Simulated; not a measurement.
Consider the formal exchange of groups at the Si–O bond: `[OH][Zn][O][SiH3]` + `CC(O)Cl` → `OC([SiH3])Cl` + `C[O][Zn][OH]`.

Program: an electronic-structure code. Geometries: PBE0-D4/def2-TZVP. ΔE: electronic, gas phase. CBS: MP2 limit from def2 TZ/QZ plus the TZ coupled-cluster correction, frozen cores. DFT in def2-TZVPP. B3LYP here is the variant with VWN-RPA as its local correlation; programs differ in this. Scalar relativity is left out up to krypton. One conformer a species, not always the lowest.

Q: Is it downhill or uphill in electronic energy at CCSD(T)/CBS, and by how much? (Estimate.)

A: The calculation gave: Uphill: ΔE = +51.2 kcal/mol.

Q: What do these levels give: revPBE-D4, r2SCAN-D4, ωB97X-V, revPBE, PBE0, B3LYP, LC-ωPBE, RPA@PBE/def2-TZVPP, MP2/def2-TZVPP, SCS-MP2/def2-TZVPP, CCSD/def2-TZVPP, MP2/CBS(def2)? (Best estimate.)

A: Computed: revPBE-D4 44.6, r2SCAN-D4 49.6, ωB97X-V 49.4, revPBE 44.6, PBE0 48.3, B3LYP 48.5, LC-ωPBE 49.7, RPA@PBE/def2-TZVPP 49.2, MP2/def2-TZVPP 53.1, SCS-MP2/def2-TZVPP 52.6, CCSD/def2-TZVPP 51.8, MP2/CBS(def2) 53.1 kcal/mol.

Largest T1 diagnostic among the species: 0.017.

In def2-TZVPP, CCSD(T) changes the Hartree–Fock value by −3.5 kcal/mol (the triples alone add −0.6 kcal/mol) and MP2 by −1.5 kcal/mol. From r2SCAN to r2SCAN0 (25 % exact exchange), in def2-TZVPP and without D4, ΔE moves by +1.7 kcal/mol.

Wall-clock times of runs on species here (8 to 9 atoms): revPBE-D4/def2-TZVPP single point (4 runs), 1.3 to 3.8 s each on 2 to 4 threads; CCSD(T)/def2-TZVPP single point (2 runs), 1.7 to 2.5 min each on 2 threads. They ran on various Arm Neoverse processors. The hosts were shared with other jobs. The program was a development build.
